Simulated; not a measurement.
`CC(C)[O][MgH]` + `BO` → `BOC(C)C` + `[OH][MgH]` at 400 K and 1 bar (substitution at a C–O bond).

Calculated with an electronic-structure code (gas phase, PBE0-D4/def2-TZVP geometries, no zero-point term in ΔE). CCSD(T)/CBS is the MP2 limit (def2-TZVPP, def2-QZVPP) plus CCSD(T) − MP2 in def2-TZVPP, frozen cores. This one scheme is used for every species. For Mg outer-core shells are correlated without core-valence functions, which leaves a few kJ/mol of doubt a bond. One conformer a species, not always the lowest.

```json
{"species": "`CC(C)[O][MgH]`", "CCSD(T)/CBS energy (Eh)": "-394.07030", "H − E (kJ/mol)": "304.8", "S (J/(mol·K))": "392.0"}
{"species": "`BO`", "CCSD(T)/CBS energy (Eh)": "-101.80414", "H − E (kJ/mol)": "108.2", "S (J/(mol·K))": "244.0"}
{"species": "`BOC(C)C`", "CCSD(T)/CBS energy (Eh)": "-219.57904", "H − E (kJ/mol)": "347.6", "S (J/(mol·K))": "364.4"}
{"species": "`[OH][MgH]`", "CCSD(T)/CBS energy (Eh)": "-276.29839", "H − E (kJ/mol)": "65.5", "S (J/(mol·K))": "270.8"}
```

H − E and S are ideal-gas, rigid-rotor, harmonic terms from PBE0-D4/def2-TZVP, for one conformer and one mirror image of each species. 1 Eh = 2625.50 kJ/mol, R = 8.31446 J/(mol·K).

By hand: ΔE, ΔH, ΔS and ΔG.

ΔE = (-219.57904) + (-276.29839) − (-394.07030) − (-101.80414) = -0.00299 Eh = -7.9 kJ/mol. Δ(H − E) = 347.6 + 65.5 − 304.8 − 108.2 = 0.1, so ΔH = -7.8 kJ/mol. ΔS = 364.4 + 270.8 − 392.0 − 244.0 = -0.8 J/(mol·K). ΔG = -7.8 − 400 × (-0.8)/1000 = -7.5 kJ/mol.

By hand: the equilibrium constant, and the temperature at which ΔG would vanish if ΔH and ΔS stayed fixed.

log₁₀ K = −ΔG/(RT ln 10) = 1.0. ΔG = 0 at ΔH/ΔS = 9750 K, far beyond where these terms or the molecules hold.

The number of gas molecules stays the same, so ΔS is small and ΔH decides. A doubt of 5 kJ/mol in ΔE shifts log₁₀ K by 0.7 here. Other conformers and mirror images would add mixing entropy, several J/(mol·K) or more a flexible species. Modes under 60 cm⁻¹, often nearly free rotors, make the harmonic entropy too high. These are equilibria of isolated gas molecules and say nothing of rates. Largest T1 diagnostic: 0.014 (customary marks: 0.02 for closed shells, 0.045 for open ones).

Wall times of runs on species here (4 to 14 atoms): PBE0-D4/def2-TZVPP single point (4 runs), 0.4 to 2.9 s each on 2 to 4 threads; PBE0-D4/def2-TZVP relaxation (4 runs), 3.9 to 22 s each on 2 to 4 threads; CCSD(T)/def2-QZVPP single point (2 runs), 7.5 to 37 s each on 2 to 4 threads; MP2/def2-QZVPP single point (2 runs), 21 to 31 s each on 4 threads; PBE0-D4/def2-TZVP vibrational analysis (4 runs), 4.2 s to 2.8 min each on 2 to 4 threads; CCSD(T)/def2-TZVPP single point (4 runs), 0.95 s to 4 min each on 2 to 4 threads. They ran on Arm Neoverse V1 or Arm Neoverse V2 (where recorded). Some hosts were shared with other jobs. The program was a development build.
